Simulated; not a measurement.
Q: Coulomb parameter of the 6d shell of the bohrium ion Bh3+ in the model configuration [Rn] 5f14 6d3 7s1, as a second difference U = [E(n + 0.5) + E(n - 0.5) - 2 E(n)] / (0.5)^2 with all orbitals relaxed. "Bare": the charge of the atom changes with n. "Screened": the 7s shell takes up the change at fixed total charge, which measures U(6d,6d) + U(7s,7s) - 2 U(6d,7s). Calculated with a radial shooting solver on a logarithmic mesh with Libxc functionals: Dirac Kohn-Sham, PBE, spin-unpolarised, spherical densities, point nucleus; open shells are shared between the two j in proportion to 2j + 1. Estimate both.

A: U(bare) = 11.077 eV, U(screened by 7s) = 0.441 eV.

Time and hardware: 5 timed runs behind this took 0.31 s of wall time each, on one thread (processor not recorded).
